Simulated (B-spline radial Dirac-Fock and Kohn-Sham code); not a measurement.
**Conversion-electron coefficients: Np, 233 keV**

Z = 93 (neptunium), transition energy 233 keV. Calculated with a radial B-spline solver, using a Dirac-Hartree-Slater potential of the neutral atom with a Latter tail (no hole, which puts coefficients of high multipoles low close above an edge), finite nucleus with surface currents. Subshells that would emit electrons below 1 keV are left out.

The run's input, task.json:

```json
{"items": [{
  "Z": 93,
  "q": 0,
  "cfg": [[1, 0, 2], [2, 0, 2], [2, 1, 6], [3, 0, 2], [3, 1, 6], [3, 2, 10], [4, 0, 2], [4, 1, 6], [4, 2, 10], [4, 3, 14], [5, 0, 2], [5, 1, 6], [5, 2, 10], [5, 3, 4], [6, 0, 2], [6, 1, 6], [6, 2, 1], [7, 0, 2]],
  "A": 237,
  "rrms": 5.7436,
  "do": "conversion",
  "gamma": [233.0],
  "edges": {"K": 118669.0, "L1": 22427.0, "L2": 21600.0, "L3": 17610.0, "M1": 5739.0, "M2": 5366.0, "M3": 4435.0, "M4": 3849.0, "M5": 3664.0, "N1": 1501.0, "N2": 1328.0, "N3": 1085.0, "N4": 816.0, "N5": 771.0, "N6": 414.0, "N7": 403.0, "O1": 338.0, "O2": 274.0, "O3": 206.0, "O4": 109.0, "O5": 101.0}
}]}
```

Launch: `python xray2_run.py task.json out`

| subshell | electron energy (keV) | E2 | E3 | E4 | M2 | M5 |
| --- | --- | --- | --- | --- | --- | --- |
| K | 114.33 | 0.119 | 0.277 | 0.655 | 5.71 | 57.3 |
| L1 | 210.57 | 0.0291 | 0.229 | 1.59 | 1.60 | 125 |
| L2 | 211.40 | 0.156 | 2.06 | 16.4 | 0.249 | 40.3 |
| L3 | 215.39 | 0.0683 | 0.685 | 4.85 | 0.181 | 316 |
| M1 | 227.26 | 0.00779 | 0.0702 | 0.526 | 0.411 | 42.0 |
| M2 | 227.63 | 0.0423 | 0.587 | 4.94 | 0.0702 | 13.4 |
| M3 | 228.56 | 0.0196 | 0.202 | 1.46 | 0.0532 | 113 |
| M4 | 229.15 | 0.000289 | 0.00520 | 0.217 | 0.000927 | 3.59 |
| M5 | 229.34 | 0.000140 | 0.00552 | 0.144 | 6.46e-05 | 7.29 |
| total |  | 0.468 | 4.43 | 33.5 | 8.48 | 786 |

Q: For a pure E4 transition, what fraction of decays emits a photon?

A: 1/(1 + α) = 0.0290 with the total α = 33.5; the total includes the outer subshells that are not listed.
